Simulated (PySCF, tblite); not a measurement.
Isomers of C7H6FS (doublet state). Method: GFN2-xTB as coded in tblite; computed harmonic values from a numerical Hessian at the method's own geometry, unscaled. Against measured fundamentals such values can be off by several per cent, at times by over 20. One conformer each. Open shells enter through the occupations alone, without spin polarisation, and single modes of such species can be off by tens of per cent.

Electronic energies: B3LYP/pcH-1 single points on the GFN2-xTB geometries (PySCF, gas phase).

| SMILES | electronic energy, lowest = 0 (kcal/mol) |
| --- | --- |
| [H]/[C]=C\C#CC1(F)CSC1 | 21.5 |
| CC#C[CH]CC(F)=C=S | 0.0 |
| C=[C]C#CC1(F)CSC1 | 4.4 |
| [CH2]C#CCCC(F)=C=S | 0.8 |

Q: How do GFN2-xTB zero-point energies change the relative energies?

A: 
| SMILES | ZPE (kcal/mol) | of it from modes above 1550 cm⁻¹ | electronic (kcal/mol) | with ZPE, lowest = 0 (kcal/mol) | lowest mode (cm⁻¹) | rings |
| --- | --- | --- | --- | --- | --- | --- |
| CC#C[CH]CC(F)=C=S | 63.4 | 31.7 | 0.0 | 0.0 | 17i | 0 |
| [CH2]C#CCCC(F)=C=S | 63.2 | 31.7 | 0.8 | 0.6 | 33 | 0 |
| C=[C]C#CC1(F)CSC1 | 62.7 | 31.6 | 4.4 | 3.7 | 28 | 1 |
| [H]/[C]=C\C#CC1(F)CSC1 | 63.4 | 31.8 | 21.5 | 21.6 | 20 | 1 |

The zero-point energies span 0.7 kcal/mol, from `C=[C]C#CC1(F)CSC1` to `[H]/[C]=C\C#CC1(F)CSC1`. Slightly imaginary modes are left out of the zero-point energy: `CC#C[CH]CC(F)=C=S` 16.7i cm⁻¹. The order is unchanged.

Q: And how do the electronic energies of GFN2-xTB itself compare?

A: `CC#C[CH]CC(F)=C=S` 0.0; `[CH2]C#CCCC(F)=C=S` 7.9; `C=[C]C#CC1(F)CSC1` 2.3; `[H]/[C]=C\C#CC1(F)CSC1` 21.7 kcal/mol, lowest = 0. Against the energies above, taken from the same isomer `CC#C[CH]CC(F)=C=S`, the largest difference is 7.1 kcal/mol.

Wall times with 15 atoms in the input: PySCF (4 runs), 1.8 to 3 min each. They ran on one thread of AMD EPYC or Arm Neoverse V1. Each time covers all that its run computed. The hosts were shared with other jobs.
